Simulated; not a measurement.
Species: neutral americium. Configuration: [Rn] 5f9 (not the ground configuration). All-electron calculation, scalar-relativistic Kohn-Sham, exchange-only PBE, spin-polarised, spherical densities, point nucleus; open shells are filled with parallel spins first (spin-orbit coupling, left out, can overturn this in heavy ions). Program: a radial shooting solver on a logarithmic mesh with Libxc functionals.

Normalised radial functions P(r) = r R(r), r in bohr:

```
   r/bohr * 6s up, o 6p down, + 5f down (the largest magnitude, 1.01, reaches the edge; | marks zero, & curves that meet)
 0.002216                             &  *
 0.002663                             &  *
 0.003176                             &  *
 0.003787                             &   *
 0.004552                             +o  *
 0.005428                             +o  *
 0.006524                             +o *
  0.00778                             +o *
 0.009277                             + &
  0.01115                             + &
   0.0133                             +* o
  0.01598                            *+  o
  0.01906                           * +   o
  0.02273                         *   +   o
  0.02732                        *    +   o
  0.03257                        *    +   o
  0.03916                        *    +  o
  0.04669                         *   + o
  0.05568                            *o+
  0.06692                           o |+*
   0.0798                         o   | +  *
  0.09592                       o     |  +   *
   0.1144                       o     |   +  *
   0.1364                         o   |   *+
   0.1639                           * o      +
   0.1955                     *       |    o +
   0.2331                  *          |       &
   0.2802                     *       |      +o
   0.3341                            *|   &
   0.4016                          o  +        *
   0.4789                    o    +   |              *
   0.5711                 o   +       |             *
   0.6865                 +  o        |    *
   0.8186              +      *      o|
   0.9839        *     +              |        o
    1.173  *           +              |                 o
    1.399  *             +            |                      o
    1.682        *         +          |                      o
    2.005               *    +        |                   o
     2.41                     *+      |              o
    2.874                       + *   |         o
    3.427                        +   *|     o
     4.12                         +   *  o
    4.912                         +   *o
    5.905                         +   &
    7.041                         +   &
    8.396                         +   &
    10.09                        +    &
    12.03                        +    &
    14.47                        +    &
    17.25                         +   &
    20.57                          +  &
    24.72                           + &
    29.48                            +&
    35.44                            +&
    42.26                             &
```

6s up: eigenvalue -51.945 eV, 5 radial nodes at r = 0.0145, 0.0600, 0.154, 0.339, 0.732 bohr, <r> = 1.39 bohr, 90 % of the charge inside 1.98 bohr. 6p down: eigenvalue -21.538 eV, 4 radial nodes at r = 0.0570, 0.162, 0.371, 0.835 bohr, <r> = 1.81 bohr, 90 % of the charge inside 2.65 bohr. 5f down: eigenvalue -0.317 eV, 1 radial node at r = 0.409 bohr, <r> = 8.46 bohr, 90 % of the charge inside 19.2 bohr.

Run time: the calculation behind this needed 1.2 s of wall time on one thread (processor not recorded).
